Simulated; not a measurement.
Values are calculated unless marked as measured or tabulated.
Rh4+, configuration [Kr] 4d5 (the NIST ground configuration). Code: a radial shooting solver on a logarithmic mesh with Libxc functionals. Model: Dirac Kohn-Sham, PBEsol, spin-unpolarised, spherical densities, finite nucleus; open shells fill j = l - 1/2 first; Fermi nuclear charge, rms radius 4.4945 fm.

Unscreened Slater integrals over Kohn-Sham orbitals (hartree). Large and small components are both included.

F0(4d5/2,4d5/2): 0.68838
F2(4d5/2,4d5/2): 0.34991
F4(4d5/2,4d5/2): 0.23105
F0(4d5/2,4d3/2): 0.69120
F2(4d5/2,4d3/2): 0.35126
G2(4d5/2,4d3/2): 0.35109
G4(4d5/2,4d3/2): 0.23184
F0(4d5/2,4p3/2): 0.75539
F2(4d5/2,4p3/2): 0.37975
G1(4d5/2,4p3/2): 0.47948
G3(4d5/2,4p3/2): 0.29503
F0(4d5/2,4p1/2): 0.76281
G3(4d5/2,4p1/2): 0.29280
F0(4d3/2,4d3/2): 0.69407
F2(4d3/2,4d3/2): 0.35267
F0(4d3/2,4p3/2): 0.75922
F2(4d3/2,4p3/2): 0.38252
G1(4d3/2,4p3/2): 0.48381
G3(4d3/2,4p3/2): 0.29779
F0(4d3/2,4p1/2): 0.76678
G1(4d3/2,4p1/2): 0.48151
F0(4p3/2,4p3/2): 0.84752
F2(4p3/2,4p3/2): 0.44623
F0(4p3/2,4p1/2): 0.85837
G2(4p3/2,4p1/2): 0.45075
F0(4p1/2,4p1/2): 0.86979

Cost: the run behind this took 0.12 s on one thread (processor not recorded).
